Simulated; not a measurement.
Geometry optimisation, RKS PBE0-D4/def2-SVP.

Input file:

```yaml
crystal:
  periodic: [false, false, false]
  atoms:
    - { symbol: C, position_ang: [-0.9473, 1.771, 0.1534] }
    - { symbol: Al, position_ang: [-0.8782, 0.1347, -0.9216] }
    - { symbol: Si, position_ang: [1.0728, -1.1385, -0.8649] }
    - { symbol: Sb, position_ang: [1.6321, -1.7856, 1.5342] }
    - { symbol: H, position_ang: [-1.8225, 1.723, 0.8562] }
    - { symbol: H, position_ang: [-0.0404, 1.9947, 0.6799] }
    - { symbol: H, position_ang: [-1.1613, 2.6733, -0.5344] }
    - { symbol: H, position_ang: [-2.0806, -0.3365, -1.7984] }
    - { symbol: H, position_ang: [0.9511, -2.329, -1.6351] }
    - { symbol: H, position_ang: [2.2284, -0.333, -1.3346] }
    - { symbol: H, position_ang: [2.10157, -3.47251, 0.94711] }
    - { symbol: H, position_ang: [3.31368, -1.25208, 1.33252] }
basis:
  gaussian: { orbitals: def2-SVP }
hamiltonian:
  xc: pbe0
  dispersion: d4
relax:
  f_tol: 0.015
  max_steps: 40
```

Command:

```bash
$ dft run input.yaml --threads 2 --pin off --max-ram 3072MiB --backend cpu --events-out ev --progress --plain --runs-dir out
```

Problem. Where does it end, and by what steps?

Solution. The run ended unconverged. The force dipped under the threshold on the way, but the program's further checks kept it going. After 39 steps the energy has fallen by 0.446 eV; H12 moved furthest, 2.02 Å.

```tsv
step	energy less start (eV)	largest force component (eV/Å)	accepted
0	0.0000	1.725	yes
2	-0.3613	0.187	yes
4	-0.3775	0.100	yes
6	-0.4031	0.087	yes
8	-0.4247	0.067	yes
10	-0.4269	0.256	no
12	-0.4374	0.113	yes
14	-0.4387	0.038	yes
16	-0.4407	0.107	yes
18	-0.4370	0.184	no
20	-0.4422	0.017	yes
22	-0.4425	0.021	yes
24	-0.4427	0.009	yes
26	-0.4428	0.009	yes
28	-0.4429	0.024	yes
30	-0.4433	0.077	yes
32	-0.4437	0.064	yes
34	-0.4440	0.040	yes
36	-0.4448	0.029	yes
38	-0.4454	0.045	yes
39	-0.4456	0.055	yes
```

```xyz
12
Properties=species:S:1:pos:R:3
C -0.721 1.920 0.008
Al -0.890 0.098 -0.694
Si 1.086 -1.298 -1.055
Sb 1.479 -2.719 1.100
H -1.270 2.016 0.963
H 0.321 2.231 0.183
H -1.181 2.647 -0.686
H -2.342 -0.529 -0.941
H 0.936 -2.305 -2.158
H 2.327 -0.503 -1.336
H 3.184 -2.605 0.947
H 1.441 -1.306 2.083
```

Run time: 2.2 min on 2 threads of Intel(R) Xeon(R) Platinum 8375C CPU @ 2.90GHz (Ice Lake) (shared host), peak memory 0.31 GiB.
